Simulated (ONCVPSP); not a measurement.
PBEsol ONCV dataset for Pb (Z = 82), scalar-relativistic all-electron reference.

ONCVPSP 4.0.1 was run on this input:

```
# ATOM AND REFERENCE CONFIGURATION
# atsym  z   nc   nv     iexc    psfile
  Pb 82.00   13    2  -116133      upf
#
#   n    l    f
    1    0    2.00
    2    0    2.00
    2    1    6.00
    3    0    2.00
    3    1    6.00
    3    2   10.00
    4    0    2.00
    4    1    6.00
    4    2   10.00
    4    3   14.00
    5    0    2.00
    5    1    6.00
    5    2   10.00
    6    0    2.00
    6    1    2.00
#
# PSEUDOPOTENTIAL AND OPTIMIZATION
# lmax
    2
#
#   l,   rc,      ep,       ncon, nbas, qcut
    0    1.70    0.00    5   10    4.90
    1    1.00    0.00    4    8    7.40
    2    1.30    0.21    3    7    6.90
#
# LOCAL POTENTIAL
# lloc, lpopt,  rc(5),   dvloc0
    4    5    0.95    0.00
#
# VANDERBILT-KLEINMAN-BYLANDER PROJECTORs
# l, nproj, debl
    0    3    1.50
    1    2    3.00
    2    2    3.30
#
# MODEL CORE CHARGE
# icmod, fcfact, rcfact
    3    2.25    1.70
#
# LOG DERIVATIVE ANALYSIS
# epsh1, epsh2, depsh
   -2.00    5.00    0.02
#
# OUTPUT GRID
# rlmax, drl
    6.00    0.01
#
# TEST CONFIGURATIONS
# ncnf
    4
# nvcnf
#   n    l    f
    2
    6    0    2.00
    6    1    1.00
#
    2
    6    0    2.00
    6    1    0.00
#
    2
    6    0    1.00
    6    1    0.00
#
    2
    6    0    2.00
    6    1    1.50
#
```

Command:

```bash
oncvpsp.x < Pb.dat > Pb.out
```

Resulting log (shortened: citation, most of the input echo, consistency checks and plot data are left out):

```
[... start of the log left out ...]
    4    0    2.00    -3.1460537E+01
    4    1    6.00    -2.3720614E+01
    4    2   10.00    -1.4769915E+01
    4    3   14.00    -4.8853617E+00
    5    0    2.00    -5.2988758E+00
    5    1    6.00    -3.1535426E+00
    5    2   10.00    -7.7766547E-01
    6    0    2.00    -4.4450995E-01
    6    1    2.00    -1.2923283E-01

Reference configufation results
  iterations    23
  all-electron total energy (Ha)   -2.08763193D+04

Begin loop to  construct optimized pseudo wave functions
and semi-local pseudopoentials for all angular momenta

   Wellstate for l =  0  n =  7
     eigenvalue =   1.0555
     asymptotic potential =   1.5555
     half-point radius =  3.2900

   Wellstate for l =  0  n =  8
     eigenvalue =   2.5555
     asymptotic potential =   3.0555
     half-point radius =  3.6033

Calculating optimized projector #   1

 for l=   0

    Fraction of norm inside rc  0.216324
    Optimizing pswf for qcut=   4.90 a_B^-1,  ecut=  12.02 Ha
    Residual kinetic energy error=  1.09D-04 Ha
 ERROR pspot:  first pseudo wave function has node,          program will stop
 ERROR pspot: try changing psp parameters for this l
```

The run stopped because the optimised pseudo-wave of the first projector has a node, so the radial equation cannot be inverted for a potential.

The run took about 0.46 s on one core of a shared server CPU.
